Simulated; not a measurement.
A made-up structure of CH₄B₂O, closed shell:

```
atom    x (Å)    y (Å)    z (Å)
  B1  -0.4696   0.7783  -0.4200
  B2   0.7025   0.6695   0.8421
  O3   0.7298  -0.6894   0.7141
  C4  -0.2587  -0.7873  -0.3732
  H5  -1.1704   1.4580  -1.1028
  H6   1.3821   1.2357   1.6468
  H7   0.3229  -0.0536  -0.3701
  H8   0.1926  -1.2627  -1.2511
```

It is relaxed with PBE-D4/def2-SVP and then PBE0-D4/def2-TZVP. Atoms count as bonded within 1.22 times the sum of their covalent radii (H–H: 0.88 Å). The end point is not checked to be a true minimum.

Does its bonding change? (A judgement: the text doesn't fix the answer.)

By the calculation: Yes. Formed: none; broken: B1–H7.

Where it ends: The first stage lowers the energy by 5.75 eV in 15 steps. It ends as CH₄B₂O ([BH]1[BH][O][CH2]1):
```xyz
8
angstrom
B -0.4994 0.8677 -0.2716
B 0.5752 0.6884 1.0669
O 1.0576 -0.4738 0.5375
C 0.2152 -0.4846 -0.6705
H -1.3490 1.4998 -0.8173
H 0.9862 1.1216 2.1031
H 0.8433 -0.4784 -1.5681
H -0.3981 -1.3922 -0.6943
```

Labels in which every atom is bracketed show which atoms are joined, not bond orders.

For scale, one of the runs: PBE0-D4/def2-TZVP relaxation, 148 basis functions, launched by `dft run in.yaml --threads 2 --pin off --events-out ev --progress --plain --max-ram 4352MiB`. Hardware: 2 CPU threads of an Intel Xeon 6975P-C, shared host. Wall time about 13 s.
